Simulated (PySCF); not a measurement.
An unknown shows these calculated signals:

$^{1}$H NMR (400 MHz, computed): δ 6.86 (m, 1H), 6.43 (m, 1H), 6.07 (m, 1H), 5.89 (m, 1H), 5.27 (s, 3H), 4.97 (m, 1H), 4.90 (m, 1H), 3.57 (d, 3H).

$^{13}$C{$^{1}$H} NMR (computed): δ 150.4 (CH), 141.4 (CH2).

- PBE0/pcSseg-1 with gauge-including orbitals
- GFN2-xTB structure
- program: PySCF 2.14
- relativity neglected, equivalent nuclei averaged, no solvent model, single conformer

Scale: $^{1}$H, $^{13}$C against TMS (reference shieldings calculated alike).

Which of these does the molecule contain: a vinyl group CH=CH2, an aldehyde, an NH or NH2 group, a non-aromatic C=C double bond, a Si–H bond, a benzene ring?

Results:


- A vinyl group CH=CH2: yes (δC 141.4, 150.4; δH 5.89 (m), 6.43 (m), 6.86 (m)).
- An aldehyde: no.
- An NH or NH2 group: no.
- A non-aromatic C=C double bond: yes.
- A Si–H bond: yes (δH 6.07 (m)).
- A benzene ring: no.

The data belong to `C=C[Si@H]([SiH3])O[SiH2]O[SiH3]`, C2H12O2Si4; they needn't prove each group on their own.

Carbon signals by region: 2 in the sp2 and nitrile region (100–160 ppm).

Shifts are as computed. Against solution values, carbons near 30 ppm lie about +3 ppm off and those near 130 ppm about +5 ppm. Of 1211 compounds with measured shifts, 218 miss one by over three times the rms of a fit or turn the order of signals round; such compounds aren't used in these exercises. Multiplicities follow the n + 1 count of equivalent neighbours, as no J values were calculated; m marks all less simple cases, F and P coupling included.

The PBE0/pcSseg-1 NMR shielding run behind this (20 atoms in its input) took 44 s (wall time) on one thread of Arm Neoverse V2, with a peak memory of 1.1 GiB. The host was shared with other jobs.
